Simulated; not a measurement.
# Nudged elastic band run: ClF$_{4}$GeH

input.yaml

```yaml
crystal:
  periodic: [false, false, false]
  atoms:
    - { symbol: Ge, position_ang: [0.226921, -5.2e-05, -0.111368] }
    - { symbol: F, position_ang: [0.219108, 0.000833, 1.596289] }
    - { symbol: F, position_ang: [1.856525, 0.000145, -0.596176] }
    - { symbol: F, position_ang: [-0.50305, 1.405594, -0.71807] }
    - { symbol: F, position_ang: [-0.502318, -1.406614, -0.716836] }
    - { symbol: Cl, position_ang: [-2.866967, 0.004249, 1.319042] }
    - { symbol: H, position_ang: [-2.019618, -0.004154, 2.28852] }
basis:
  gaussian: { orbitals: def2-SVP }
hamiltonian:
  xc: pbe0
neb:
  order_check: false
  images: 7
  f_tol: 0.2
  max_iterations: 53
  final_atoms:
    - { symbol: Ge, position_ang: [-0.42677095, -0.24669193, -0.28268049] }
    - { symbol: F, position_ang: [-0.21093468, 0.93248865, 2.07161149] }
    - { symbol: F, position_ang: [1.06241588, -0.76361078, 0.3605619] }
    - { symbol: F, position_ang: [-0.46441092, 1.4259892, -0.59709132] }
    - { symbol: F, position_ang: [-0.50971029, -0.97794672, -1.82619214] }
    - { symbol: Cl, position_ang: [-2.1082798, -0.95216636, 0.80001397] }
    - { symbol: H, position_ang: [-0.93170826, 0.58193894, 2.5351776] }
  initial_path:
    images:
      - { positions_ang: [[0.226921, -5.2e-05, -0.111368], [0.219108, 0.000833, 1.596289], [1.856525, 0.000145, -0.596176], [-0.50305, 1.405594, -0.71807], [-0.502318, -1.406614, -0.716836], [-2.866967, 0.004249, 1.319042], [-2.019618, -0.004154, 2.28852]] }
      - { positions_ang: [[0.17276033, -5.499e-05, -0.08043948], [0.15480454, 0.00053376, 1.70765909], [1.79423408, 1.399e-05, -0.57441608], [-0.56906863, 1.39697483, -0.67993864], [-0.56868926, -1.39763114, -0.6791185], [-2.75007055, 0.0032915, 1.1767121], [-1.82336951, -0.00312695, 2.19094253]] }
      - { positions_ang: [[0.11859967, -5.798e-05, -0.04951097], [0.09050107, 0.00023453, 1.81902917], [1.73194315, -0.00011701, -0.55265617], [-0.63508727, 1.38835565, -0.64180728], [-0.63506051, -1.38864829, -0.64140101], [-2.63317409, 0.00233399, 1.0343822], [-1.62712103, -0.00209989, 2.09336505]] }
      - { positions_ang: [[0.064439, -6.097e-05, -0.01858245], [0.02619761, -6.471e-05, 1.93039926], [1.66965223, -0.00024802, -0.53089625], [-0.7011059, 1.37973648, -0.60367592], [-0.70143177, -1.37966543, -0.60368351], [-2.51627764, 0.00137649, 0.8920523], [-1.43087254, -0.00107284, 1.99578758]] }
      - { positions_ang: [[0.01027834, -6.396e-05, 0.01234606], [-0.03810586, -0.00036395, 2.04176935], [1.60736131, -0.00037902, -0.50913634], [-0.76712453, 1.3711173, -0.56554456], [-0.76780302, -1.37068258, -0.56596602], [-2.39938119, 0.00041899, 0.7497224], [-1.23462406, -4.579e-05, 1.8982101]] }
      - { positions_ang: [[-0.09898398, -0.06172095, -0.06141058], [-0.08131306, 0.2328492, 2.04922988], [1.47112495, -0.19118696, -0.29171178], [-0.69144613, 1.38483528, -0.57343125], [-0.70327984, -1.27249862, -0.88102255], [-2.32660584, -0.23772735, 0.76229529], [-1.15889511, 0.1454504, 2.05745198]] }
      - { positions_ang: [[-0.2082463, -0.12337794, -0.13516721], [-0.12452027, 0.46606235, 2.05669042], [1.3348886, -0.3819949, -0.07428722], [-0.61576772, 1.39855325, -0.58131794], [-0.63875665, -1.17431465, -1.19607908], [-2.25383049, -0.47587369, 0.77486818], [-1.08316616, 0.29094658, 2.21669385]] }
      - { positions_ang: [[-0.31750863, -0.18503494, -0.20892385], [-0.16772747, 0.6992755, 2.06415095], [1.19865224, -0.57280284, 0.14313734], [-0.54008932, 1.41227123, -0.58920463], [-0.57423347, -1.07613069, -1.51113561], [-2.18105515, -0.71402003, 0.78744107], [-1.00743721, 0.43644276, 2.37593572]] }
      - { positions_ang: [[-0.42677095, -0.24669193, -0.28268049], [-0.21093468, 0.93248865, 2.07161149], [1.06241588, -0.76361078, 0.3605619], [-0.46441092, 1.4259892, -0.59709132], [-0.50971029, -0.97794672, -1.82619214], [-2.1082798, -0.95216636, 0.80001397], [-0.93170826, 0.58193894, 2.5351776]] }
```

Command:

```bash
$ dft run input.yaml --threads 2 --pin off --max-ram 3072MiB --backend cpu --events-out ev --progress --plain --runs-dir out
```

Output, in part (warnings, iteration lines, the closing report on the highest movable image, with atoms numbered from 0):

```
NEB end point (image 0): max|allowed force component| = 2.831e-2 eV/Å (the criterion of neb.relax_end_points is 4.000e-2)
NEB end point (image 8): max|allowed force component| = 8.234e-3 eV/Å (the criterion of neb.relax_end_points is 4.000e-2)
NEB iter   1: max|band force component| = 7.126e0 eV/Å  barrier→ = 2.2538 eV  barrier← = 2.3976 eV  Δτ_max = 0.2000 Å  (237 SCF iters)
NEB iter   2: max|band force component| = 2.902e0 eV/Å  barrier→ = 1.1035 eV  barrier← = 1.2473 eV  Δτ_max = 0.2000 Å  (224 SCF iters)
NEB iter   3: max|band force component| = 1.285e0 eV/Å  barrier→ = 0.8044 eV  barrier← = 0.9482 eV  Δτ_max = 0.1938 Å  (215 SCF iters)
NEB iter   4: max|band force component| = 9.636e-1 eV/Å  barrier→ = 0.8669 eV  barrier← = 1.0107 eV  Δτ_max = 0.1008 Å  (206 SCF iters)
NEB iter   5: max|band force component| = 6.533e-1 eV/Å  barrier→ = 0.7527 eV  barrier← = 0.8965 eV  Δτ_max = 0.0926 Å  (205 SCF iters)
NEB iter   6: max|band force component| = 5.651e-1 eV/Å  barrier→ = 0.6905 eV  barrier← = 0.8343 eV  CI = image 4  Δτ_max = 0.2000 Å  (206 SCF iters)
NEB iter   7: max|band force component| = 5.099e-1 eV/Å  barrier→ = 0.7684 eV  barrier← = 0.9122 eV  CI = image 4  Δτ_max = 0.0290 Å  (206 SCF iters)
NEB iter   8: max|band force component| = 3.096e-1 eV/Å  barrier→ = 0.7657 eV  barrier← = 0.9095 eV  CI = image 4  Δτ_max = 0.0765 Å  (209 SCF iters)
NEB iter   9: max|band force component| = 1.338e-1 eV/Å  barrier→ = 0.7651 eV  barrier← = 0.9089 eV  CI = image 4  Δτ_max = 0.0000 Å  (385 SCF iters)
Total energy: -79886.53160396 eV, -2935.7758874095 hartree
Atom 0 at    -0.243018    -0.023034    -0.028375 Å, force    -0.014051     0.015044     0.000469 eV/Å
Atom 1 at    -0.007625     0.135135     1.861796 Å, force    -0.026983    -0.013668     0.005087 eV/Å
Atom 2 at     1.461624    -0.099258    -0.165668 Å, force     0.006383     0.002040    -0.002288 eV/Å
Atom 3 at    -0.602074     1.491506    -0.723670 Å, force     0.000563     0.002761    -0.005126 eV/Å
Atom 4 at    -0.646680    -1.433200    -0.905553 Å, force     0.002593    -0.011368     0.003643 eV/Å
Atom 5 at    -2.394925    -0.131432     1.057225 Å, force    -0.014904     0.000961    -0.018163 eV/Å
Atom 6 at    -1.156701     0.060285     1.965646 Å, force     0.046398     0.004228     0.016379 eV/Å
Dipole moment:    -0.231478    -0.011201     0.399284 e Å
```

The run converged. The threshold of 0.2 eV/Å is loose, so the images may lie well off the minimum-energy path. Another band between the same ends (7 images) ends at a top of the same energy, where a vibrational analysis finds 1 clearly imaginary mode. The orbitals stay closed-shell, which can raise the energy where a bond breaks towards radicals; this wasn't checked here.

Final band (atoms are numbered from 1 in the order of the input):

```
image  path coordinate (Å)  energy (kcal/mol)  Ge1–F2 (Å)  Cl6–H7 (Å)  Ge1–Cl6 (Å)
    0                 0.00                0.0        1.71        1.29         3.41
    1                 0.37                0.7        1.71        1.29         3.18
    2                 0.73                4.0        1.73        1.30         2.90
    3                 1.10               11.1        1.78        1.35         2.62
    4                 1.47               17.6        1.91        1.55         2.41
    5                 2.03               10.2        2.20        1.97         2.22
    6                 2.60                4.0        2.42        2.17         2.16
    7                 3.16               -1.2        2.58        2.32         2.13
    8                 3.73               -3.3        2.64        2.60         2.12
```

The run took 4.4 min on 2 threads of Intel(R) Xeon(R) Platinum 8175M CPU @ 2.50GHz (Skylake/Cascade Lake), on a shared host, peak memory 0.3 GiB.
